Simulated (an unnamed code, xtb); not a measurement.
One start relaxed at several levels (xtb for GFN2-xTB, else the unnamed code in def2-TZVP; the unnamed code runs unrestricted): CH7Si2 (intended: SMILES [SiH3][CH][SiH3]), reference geometry (rough xTB geometry).

```xyz
10

Si    -0.2076     1.4254    -0.8809
C      0.1699    -0.3600    -0.5169
Si     0.1470    -1.2598     1.1112
H      0.5145     1.8399    -2.0878
H     -1.6484     1.5981    -1.1169
H      0.1873     2.2704     0.2466
H      0.4178    -0.9708    -1.3788
H      1.3351    -2.1176     1.2140
H     -1.0423    -2.1218     1.1931
H      0.1266    -0.3039     2.2165
```
Charge 0, spin multiplicity 2.

Bonds are judged by distance (1.2 times the sum of covalent radii, 1.32 for bridging hydrogen, 1.5 where pieces are held stiffly; atoms across a flat four-ring of two O, N, S or halogen bridges, and doubly bridged s-block atoms, are not joined).

The multiplicity alone is fixed; the levels may sit in different spatial states.

| level | first stationary point | lowering from it (kcal/mol) | final structure | point group | C–Si bonds (Å) | C–H bonds (Å) | Si–H bonds (Å) | lowest mode (cm⁻¹) | rough cost (core-s, shared machine) |
|---|---|---|---|---|---|---|---|---|---|
| GFN2-xTB | minimum | 0.0 | same bonds | C2 | 1.859 | 1.084 | 1.462 to 1.470 | 32 | - |
| PBE | minimum | 0.0 | same bonds | C2v | 1.852 | 1.098 | 1.494 to 1.501 | 45 | 300 |
| PBE0 | minimum | 0.0 | same bonds | C2v | (withheld) | (withheld) | (withheld) | 41 | 400 |

Task: Estimate the withheld PBE0 entries.

Result: 
- PBE0, C–Si bonds (Å): 1.846
- PBE0, C–H bonds (Å): 1.091
- PBE0, Si–H bonds (Å): 1.486 to 1.490

GFN2-xTB: This xTB method has no spin polarisation; the multiplicity only sets the occupations.
PBE, PBE0: At the end point <S²> = 0.75.
